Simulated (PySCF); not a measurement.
NMR data simulated for an unnamed compound:

1H NMR (400 MHz, computed): δ 4.97 (dq, J = 2.7, 2.0 Hz, 1H), 4.61 (d of sext, J = 2.7, 1.3 Hz, 1H), 2.08 (oct, J = 1.4 Hz, 2H), 1.66 (t, J = 1.7 Hz, 3H), 0.87 (t, J = 1.4 Hz, 6H).

13C{1H} NMR (computed): δ 156.5 (C), 115.3 (CH2), 47.1 (CH2), 27.6 (CH3), 13.9 (CH3).

How the numbers were obtained: spin–spin couplings from B3LYP/pcJ-1 (spin–dipole term only in couplings to heteroatoms), σ from GIAO-B3LYP/pcSseg-1, geometry: PBE0-D3(BJ)/def2-SVP, in PySCF 2.14 (one averaged value for each set of equivalent atoms, non-relativistic, one computed conformer, no solvent model).

Chemical shifts δ = σref − σ; TMS for 1H (31.38 ppm) and 13C (179.24 ppm), all at this level.

Q: Which of these does the molecule contain: a benzene ring, a non-aromatic C=C double bond, an OH group, an aldehyde?

A: 
- A benzene ring: no.
- A non-aromatic C=C double bond: yes.
- An OH group: no.
- An aldehyde: no.

The data belong to `C=C(C)CB(C)C`, C6H13B; they needn't prove each group on their own.

Carbon signals by region: 2 in the sp2 and nitrile region (100–160 ppm), 3 below 50 ppm.

A carbon bonded to boron is broadened by the quadrupolar boron nucleus and is often missing from a measured spectrum. Splittings below 1 Hz are ignored in the labels, and close J values are merged. Shifts are as computed. Against solution values, carbons near 30 ppm lie about +2 ppm off and those near 130 ppm about +6 ppm. Of 1211 compounds with measured shifts, 218 miss one by over three times the rms of a fit or turn the order of signals round; such compounds aren't used in these exercises.

Wall time of the runs with 20 atoms in the input: B3LYP/pcSseg-1 NMR shielding, 38 s; B3LYP/pcJ-1 indirect spin-spin coupling, 2.2 min. They ran on one thread (processor not recorded). Each time covers all that its run computed.
